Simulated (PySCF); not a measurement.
Choosing a molecule for a target property.

Each SMILES stands for a single optimised conformer of the isolated species, non-relativistic unless stated; the electronic structure was computed with PySCF and density fitting.

The conformers computed, where there is a choice (atom-mapped SMILES and torsion angles):
- `[CH3:1][O:2][CH2:3][CH2:4][SH:5]`: C1–O2–C3–C4 -179°, O2–C3–C4–S5 67°, H–S5–C4–C3 -53°
- `[CH:1]#[C:2][C@@H:3]([Cl:4])[SiH2:5][Si@H:6]([Cl:7])[O:8][CH3:9]`: C2–C3–Si5–Si6 -174°, C3–Si5–Si6–Cl7 -67°, Si5–Si6–O8–C9 171°
- `[OH:1][c:2]1[cH:3][cH:4][cH:5][c:6]([Cl:7])[n:8]1`: H–O1–C2–C3 180°
- `[CH3:1][CH2:2][CH2:3][C:4]1=[CH:5][CH:6]=[CH:7][CH2:8]1`: C1–C2–C3–C4 -179°, C2–C3–C4–C5 107°
- `[CH3:1][O:2][CH2:3][C:4]1=[CH:5][SiH2:6][C:7]1([SiH3:8])[SiH3:9]`: C1–O2–C3–C4 168°, O2–C3–C4–C5 130°
- `[CH2:1]=[CH:2][C:3](=[CH2:4])/[CH:5]=[CH:6]\[CH2:7][CH3:8]`: C1–C2–C3–C4 -176°, C2–C3–C5–C6 82°, C5–C6–C7–C8 -121°

The conformers of `C=C[C@@H]1CC=CCC1` and `CN1C=C(F)CC1` aren't listed.

Question: Wanted: HOMO–LUMO gap above 7.6 eV (PBE0/pcSseg-1) and HOMO energy above -7.4 eV (PBE0/pcSseg-1), at GFN2-xTB geometries. Which candidate meets both?
A. `C1(CC=CC=1)CCC`
B. `Oc1cccc(Cl)n1`
C. `C=C[C@@H]1CC=CCC1`
D. `CN1C=C(F)CC1`
E. `COCCS`
F. `C#C[C@@H](Cl)[SiH2][Si@H](Cl)OC`

Answer: E. Computed values:
| species | HOMO–LUMO gap | HOMO energy |
| --- | --- | --- |
| C1(CC=CC=1)CCC | 5.67 eV | -6.03 eV |
| Oc1cccc(Cl)n1 | 6.04 eV | -7.12 eV |
| CN1C=C(F)CC1 | 6.27 eV | -5.28 eV |
| C#C[C@@H](Cl)[SiH2][Si@H](Cl)OC | 6.93 eV | -7.68 eV |
| C=C[C@@H]1CC=CCC1 | 7.50 eV | -7.00 eV |
| COCCS | 7.75 eV | -6.66 eV |

Question: Wanted: smallest rotational constant above 1 GHz (GFN2-xTB) and dipole moment above 2 D (PBE0/pcSseg-1), at GFN2-xTB geometries. Which candidate meets both?
A. `C=CC(=C)/C=C\CC`
B. `COCC1=C[SiH2]C1([SiH3])[SiH3]`
C. `CC1(C)[C@@H]2[C@@H]3C[C@H]1[C@@H]32`
D. `COCCS`
E. `C#C[C@@H](Cl)[SiH2][Si@H](Cl)OC`

Answer: D. Computed values:
```csv
species,smallest rotational constant,dipole moment
C#C[C@@H](Cl)[SiH2][Si@H](Cl)OC,0.388 GHz,1.89 D
COCC1=C[SiH2]C1([SiH3])[SiH3],0.700 GHz,2.27 D
C=CC(=C)/C=C\CC,1.180 GHz,0.41 D
COCCS,1.716 GHz,2.62 D
CC1(C)[C@@H]2[C@@H]3C[C@H]1[C@@H]32,1.870 GHz,0.20 D
```

Cost: 9 timed runs behind this (PBE0/pcSseg-1 NMR shielding; inputs of 12 to 23 atoms) took 9.1 to 96 s of wall time each (median 40 s), on one thread of various AMD EPYC, Arm Neoverse and Intel Xeon processors (where recorded). Some hosts were shared with other jobs, which can slow a run.
